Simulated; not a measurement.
One change: `CBSCN` becomes `BSBC`.

PBE0-D4/def2-TZVP geometries, multiplicity 1. Each molecule was computed in one conformer, which needn't be the lowest.

```tsv
property	`CBSCN`
HOMO energy (PBE0/def2-TZVPP) / eV	-7.04
HOMO energy (B3LYP/def2-TZVPP) / eV	-6.81
HOMO–LUMO gap (B3LYP/def2-TZVPP) / eV	5.91
LUMO energy (PBE/def2-TZVPP) / eV	-1.63
HOMO–LUMO gap (ωB97M-V/def2-TZVPP) / eV	10.49
LUMO energy (PBE0/def2-TZVPP) / eV	-0.71
```

Task: Give the same properties after the change, and the shifts. (Best estimate.)

Result: Computed: 
```json
{"property": "HOMO energy (PBE0/def2-TZVPP) / eV", "`BSBC`": "-8.43", "shift": "-1.39"}
{"property": "HOMO energy (B3LYP/def2-TZVPP) / eV", "`BSBC`": "-8.23", "shift": "-1.42"}
{"property": "HOMO–LUMO gap (B3LYP/def2-TZVPP) / eV", "`BSBC`": "6.13", "shift": "0.22"}
{"property": "LUMO energy (PBE/def2-TZVPP) / eV", "`BSBC`": "-2.90", "shift": "-1.27"}
{"property": "HOMO–LUMO gap (ωB97M-V/def2-TZVPP) / eV", "`BSBC`": "10.70", "shift": "0.21"}
{"property": "LUMO energy (PBE0/def2-TZVPP) / eV", "`BSBC`": "-1.92", "shift": "-1.21"}
```

With PBE0 the HOMO falls by 1.39 eV and the LUMO falls by 1.21 eV, so the gap widens by about 0.18 eV. PBE moves the HOMO by -1.44 eV and ωB97M-V by -1.36 eV.

B3LYP here is the variant with VWN-RPA as its local correlation; programs differ in this.

Positive LUMOs are unbound, so they and the gaps depend on the basis.

Wall times of runs on species here (10 to 13 atoms): PBE0-D4/def2-TZVPP single point (2 runs), 1.6 to 2.5 s each on 2 to 4 threads; B97M-V/def2-TZVPP single point, 4.5 s on 2 threads; PBE0-D4/def2-TZVP relaxation (2 runs), 15 to 41 s each on 2 to 4 threads; PBE0-D4/def2-TZVP vibrational analysis, 72 s on 2 threads. They ran on Arm Neoverse V2 or Intel Xeon Platinum 8581C. The hosts were shared with other jobs. The program was a development build.
